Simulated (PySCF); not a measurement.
## Substituent chemical shifts

Parent skeleton `[Cl:1][SiH2:2][SiH:3]1[CH2:4][CH:5]=[CH:6][CH2:7]1`; one hydrogen on atom 2 is replaced by X. Hydrogens on one atom are averaged.

All values are calculated (PySCF 2.14.0 with density-fitted response routines): shielding tensors at PBE0/pcSseg-1 (GIAO), GFN2-xTB geometry. A single conformation, gas phase, no relativistic terms.

Referencing at the same level of theory: 35Cl against HCl; 29Si, 13C, 1H vs TMS.

Parent (X = H): Cl1 -120.7, Si2 -32.5, Si3 -36.5, C4 18.6, C5 138.6, C6 138.6, C7 18.6, H(Si2) 5.30, H(Si3) 4.57 ppm. Effects are Δδ = δ(X) − δ(H), positive for deshielding.

(1) Give Δδ (ppm) for X = vinyl, propynyl, SSiH3, CHCl2.

(2) Which position responds most, and to which substituents?

Results:

(1) 
```csv
X,SMILES,Cl1,Si2,Si3,C4,C5,C6,C7,H(Si2),H(Si3)
vinyl,C=C[Si@@H](Cl)[SiH]1CC=CC1,+38.2,+25.8,+0.7,+1.1,+0.5,-0.6,+1.0,+0.34,-0.23
propynyl,CC#C[Si@@H](Cl)[SiH]1CC=CC1,+83.0,-2.4,+2.1,-0.2,-0.1,+0.1,+0.3,+0.27,+0.00
SSiH3,[SiH3]S[Si@H](Cl)[SiH]1CC=CC1,+131.3,+43.3,+7.9,+1.4,+0.3,-0.7,+1.3,+0.76,-0.06
CHCl2,ClC(Cl)[Si@@H](Cl)[SiH]1CC=CC1,+88.9,+36.3,+1.4,-0.5,-0.3,+0.4,+2.7,-0.06,-0.07
```

(2) Cl1: from +38.2 ppm with vinyl to +131.3 ppm with SSiH3.

Run times: 5 timed runs behind this (PBE0/pcSseg-1 NMR shielding; inputs of 16 to 21 atoms) took 65 s to 2.5 min of wall time each (median 1.8 min), on one thread of Arm Neoverse N1. The hosts were shared, so the times are rough.
